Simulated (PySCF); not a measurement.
C5H5In (SMILES [In+].c1cc[cH-]c1), singlet, at a GFN2-xTB geometry (such geometries of metal compounds can be far from the true shape) (all electrons, no relativity); R2SCAN/3-21G run with PySCF.

The PySCF input:
```python
from pyscf import gto, scf, dft

mol = gto.Mole()
mol.atom = '''
    In    0.67888364    0.06652861   -0.69612071
    C    -0.46143151   -1.12339563    1.33101063
    C    -1.46846475   -0.97907176    0.36270627
    C    -1.74447993    0.39106146    0.22447001
    C    -0.90803345    1.09352650    1.10733967
    C    -0.11506591    0.15754054    1.79121939
    H    -0.10797184   -2.05865723    1.74028790
    H    -2.02090592   -1.78450338   -0.09907782
    H    -2.54521715    0.81816594   -0.36166782
    H    -0.95632523    2.15255020    1.31540836
    H     0.54997521    0.37457570    2.61448844
'''
mol.basis = '3-21g'
mol.verbose = 4
mol.build()

mf = dft.RKS(mol)
mf.xc = 'r2scan'
mf.kernel()
```

The log (banner, timings and long lists left out):

```
PySCF version 2.14.0

[INPUT] verbose = 4
[INPUT] num. atoms = 11
[INPUT] num. electrons = 84
[INPUT] charge = 0
[INPUT] spin (= nelec alpha-beta = 2S) = 0
[INPUT] symmetry False subgroup None
[INPUT] Mole.unit = angstrom
[INPUT] Symbol           X                Y                Z      unit          X                Y                Z       unit  Magmom
[INPUT]  1 In     0.678883640000   0.066528610000  -0.696120710000 AA    1.282904150048   0.125720852348  -1.315477491538 Bohr   0.0
[INPUT]  2 C     -0.461431510000  -1.123395630000   1.331010630000 AA   -0.871979179145  -2.122910070233   2.515245559585 Bohr   0.0
[INPUT]  3 C     -1.468464750000  -0.979071760000   0.362706270000 AA   -2.774996201078  -1.850177482696   0.685415513963 Bohr   0.0
[INPUT]  4 C     -1.744479930000   0.391061460000   0.224470010000 AA   -3.296589297500   0.738999057273   0.424186842078 Bohr   0.0
[INPUT]  5 C     -0.908033450000   1.093526500000   1.107339670000 AA   -1.715934532444   2.066465594954   2.092568703166 Bohr   0.0
[INPUT]  6 C     -0.115065910000   0.157540540000   1.791219390000 AA   -0.217443056174   0.297708474116   3.384914076110 Bohr   0.0
[INPUT]  7 H     -0.107971840000  -2.058657230000   1.740287900000 AA   -0.204037206765  -3.890298349056   3.288667508894 Bohr   0.0
[INPUT]  8 H     -2.020905920000  -1.784503380000  -0.099077820000 AA   -3.818958712312  -3.372222656561  -0.187229944819 Bohr   0.0
[INPUT]  9 H     -2.545217150000   0.818165940000  -0.361667820000 AA   -4.809763341046   1.546109551047  -0.683453127868 Bohr   0.0
[INPUT] 10 H     -0.956325230000   2.152550200000   1.315408360000 AA   -1.807192770712   4.067730347378   2.485761542363 Bohr   0.0
[INPUT] 11 H      0.549975210000   0.374575700000   2.614488440000 AA    1.039302522200   0.707845485917   4.940667107441 Bohr   0.0

nuclear repulsion = 486.653971343164
number of shells = 48
number of NR pGTOs = 171
number of NR cGTOs = 86
basis = 3-21g
ecp = {}

******** <class 'pyscf.dft.rks.RKS'> ********
method = RKS
initial guess = minao
damping factor = 0
level_shift factor = 0
DIIS = <class 'pyscf.scf.diis.CDIIS'>
diis_start_cycle = 1
diis_space = 8
diis_damp = 0
SCF conv_tol = 1e-09
SCF conv_tol_grad = None
SCF max_cycles = 50
direct_scf = True
direct_scf_tol = 1e-13
XC library pyscf.dft.libxc version 7.1.2
    S. Lehtola, C. Steigemann, M. J. T. Oliveira, and M. A. L. Marques,  SoftwareX 7, 1–5 (2018)
XC functionals = r2scan
    J. W. Furness, A. D. Kaplan, J. Ning, J. P. Perdew, and J. Sun,  J. Phys. Chem. Lett. 11, 8208–8215 (2020)
    J. W. Furness, A. D. Kaplan, J. Ning, J. P. Perdew, and J. Sun,  J. Phys. Chem. Lett. 11, 9248–9248 (2020)
    J. W. Furness, A. D. Kaplan, J. Ning, J. P. Perdew, and J. Sun,  J. Phys. Chem. Lett. 11, 8208–8215 (2020)
    J. W. Furness, A. D. Kaplan, J. Ning, J. P. Perdew, and J. Sun,  J. Phys. Chem. Lett. 11, 9248–9248 (2020)
radial grids:
    Treutler-Ahlrichs [JCP 102, 346 (1995); DOI:10.1063/1.469408] (M4) radial grids

becke partition: Becke, JCP 88, 2547 (1988); DOI:10.1063/1.454033
pruning grids: <function nwchem_prune>
grids dens level: 3
symmetrized grids: False
atomic radii adjust function: <function treutler_atomic_radii_adjust>
small_rho_cutoff = 0
Set gradient conv threshold to 3.16228e-05
Initial guess from minao.
tot grids = 141504
init E= -5898.56502824156
  HOMO = -0.271057094968052  LUMO = -0.0815131710333557  gap/eV = 5.15775
cycle= 1 E= -5909.43948113274  delta_E= -10.9  |g|= 0.398  |ddm|= 3.55
  HOMO = -0.148462579821841  LUMO = -0.0171741898675254  gap/eV = 3.57254
cycle= 2 E= -5909.2886906412  delta_E= 0.151  |g|= 0.754  |ddm|= 1.35
  HOMO = -0.199988805661665  LUMO = -0.0214161268677473  gap/eV = 4.85921
cycle= 3 E= -5909.4866767072  delta_E= -0.198  |g|= 0.0566  |ddm|= 1.06
  HOMO = -0.216645540739215  LUMO = -0.0334928702215847  gap/eV = 4.98384
cycle= 4 E= -5909.48862757013  delta_E= -0.00195  |g|= 0.0154  |ddm|= 0.192
  HOMO = -0.21367774419834  LUMO = -0.0309459285850371  gap/eV = 4.97239
cycle= 5 E= -5909.48877380881  delta_E= -0.000146  |g|= 0.00202  |ddm|= 0.0388
  HOMO = -0.213832471709288  LUMO = -0.0311333373136115  gap/eV = 4.97150
cycle= 6 E= -5909.48877537369  delta_E= -1.56e-06  |g|= 0.000215  |ddm|= 0.00583
  HOMO = -0.21387137577047  LUMO = -0.0311445098257042  gap/eV = 4.97225
cycle= 7 E= -5909.48877540896  delta_E= -3.53e-08  |g|= 3.74e-05  |ddm|= 0.000881
  HOMO = -0.213874668085126  LUMO = -0.0311486315055542  gap/eV = 4.97223
cycle= 8 E= -5909.48877540962  delta_E= -6.64e-10  |g|= 1.95e-05  |ddm|= 0.000109
  HOMO = -0.213875248447274  LUMO = -0.0311491528079742  gap/eV = 4.97223
Extra cycle  E= -5909.4887754092  delta_E= 4.23e-10  |g|= 4.1e-05  |ddm|= 8.37e-05
converged SCF energy = -5909.4887754092
```
